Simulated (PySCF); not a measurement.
A species of formula C7H11NSi has this rotational fingerprint, computed with PBE0/pcSseg-1 in PySCF (dipole) on a GFN2-xTB geometry, gas phase:

| Item | Value |
| --- | --- |
| Rotational constants | A = 1959, B = 793.3, C = 674.1 MHz |
| Dipole components | \|μa\| = 1.26 D, \|μb\| = 0.00 D, \|μc\| = 0.24 D |
| Inertial defect | -145.28 u·Å² |
| κ | -0.81 |

Question: Which structure is it? (One computed conformer of each.)
A. `[CH3:1][SiH:2]([CH3:3])[CH2:4][CH2:5][C:6]#[C:7][C:8]#[N:9]` with C1–Si2–C4–C5 -64°, Si2–C4–C5–C6 -178°
B. `[CH:1]#[C:2][C@@:3]([CH3:4])([C:5]#[C:6][CH3:7])[NH:8][SiH3:9]` with C2–C3–N8–Si9 78°
C. `[CH2:1]=[CH:2][CH2:3][Si@H:4]1[CH2:5][C@@H:6]([C:7]#[N:8])[CH2:9]1` with C1–C2–C3–Si4 109°, C2–C3–Si4–C5 -169°, C3–Si4–C5–C6 124°, Si4–C5–C6–C7 -131°, C5–C6–C9–Si4 11°, C3–Si4–C9–C6 -123°

Answer: B. It is C#C[C@@](C)(C#CC)N[SiH3], an asymmetric top, point group C1. The candidates at the same level (rigid rotor, commonest isotopes):

```
                   SMILES  A (MHz)  B (MHz)  C (MHz)  μa (D)  μb (D)  μc (D)  Δ (u·Å²)  point group                        rotor
        C[SiH](C)CCC#CC#N     4039    403.6    381.9    5.77    0.85    0.29    -54.16           C1  near-prolate asymmetric top
 C#C[C@@](C)(C#CC)N[SiH3]     1959    793.3    674.1    1.26    0.00    0.24   -145.28           C1               asymmetric top
C=CC[Si@H]1C[C@@H](C#N)C1     2759    688.9    626.5    3.25    2.69    1.05   -110.20           C1  near-prolate asymmetric top
```

`C[SiH](C)CCC#CC#N` has A 106 % too high; `C=CC[Si@H]1C[C@@H](C#N)C1` has A 41 % too high. No structure here is proved a minimum.

Timing: 3 timed runs behind this (PBE0/pcSseg-1 NMR shielding; inputs of 20 atoms) took 75 s to 3.1 min of wall time each, on one thread of various Arm Neoverse and Intel Xeon processors. The hosts were shared with other jobs.
